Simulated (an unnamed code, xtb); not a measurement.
Ranking isomers of C3H10GeOS

6 gas-phase structures of C3H10GeOS, from a drawn sample of its isomers (lower ones may exist). Each was relaxed with GFN2-xTB; where two conformers were screened, the lower at r2SCAN-D4/def2-SVP//GFN2-xTB is listed:

A. `CCSC[O][GeH3]`, a singlet
B. `SCCC[O][GeH3]`, a singlet
C. `CO[C@H](C)[S][GeH3]`, a singlet
D. `CCOC[S][GeH3]`, a singlet
E. `CO[CH2][GeH2][S]C`, a singlet
F. `CS[C@H](C)[O][GeH3]`, a singlet

Which do you expect lowest at r2SCAN-D4/def2-SVP//GFN2-xTB, and how would the others follow?

Calculated order at r2SCAN-D4/def2-SVP//GFN2-xTB: F (0.0), C (8.3), A (14.7), B (17.5), D (23.9), E (25.4) kJ/mol. Less than 1 kcal/mol parts A and B; D and E, so the order within those pairs means little.

Energies above the lowest of each column, in kJ/mol; the last columns are at r2SCAN-D4/def2-SVP geometries (a dash: not run or not comparable):

```tsv
structure	GFN2-xTB	HF/STO-3G	r2SCAN-D4/def2-SVP//GFN2-xTB	r2SCAN-D4/def2-SVP	CCSD(T)/def2-SVP + ΔMP2/def2-TZVPP
F	8.9	34.7	0.0	0.0	0.0
C	12.9	21.5	8.3	13.2	22.6
A	21.5	42.7	14.7	15.1	13.4
B	29.3	66.3	17.5	16.0	12.6
D	0.0	0.0	23.9	22.1	27.8
E	52.2	7.2	25.4	32.0	–
```

CCSD(T)/def2-SVP + ΔMP2/def2-TZVPP puts F lowest of those it was run on; GFN2-xTB picks D, HF/STO-3G picks D. CCSD(T)/def2-SVP + ΔMP2/def2-TZVPP orders those it was run on as F (0.0), B (12.6), A (13.4), C (22.6), D (27.8) kJ/mol. Less than 1 kcal/mol parts B and A, so the order within that pair means little. Flexible structures stand in one conformer each, not always the lowest. Frequencies (GFN2-xTB) were run for A, B, C, D, F alone. ΔMP2 is the change of the MP2 energy from the smaller to the larger basis.

Over these structures GFN2-xTB departs from r2SCAN-D4/def2-SVP//GFN2-xTB by 10.3 kJ/mol on average once a common shift is removed. The r2SCAN-D4/def2-SVP//GFN2-xTB energy: about 2.4 s on a shared host (unnamed code, xtb 6.7.1).

Hardware for the timed runs behind this: 4 threads of Arm Neoverse V1. The machines were shared with other jobs. The unnamed code was a development build.
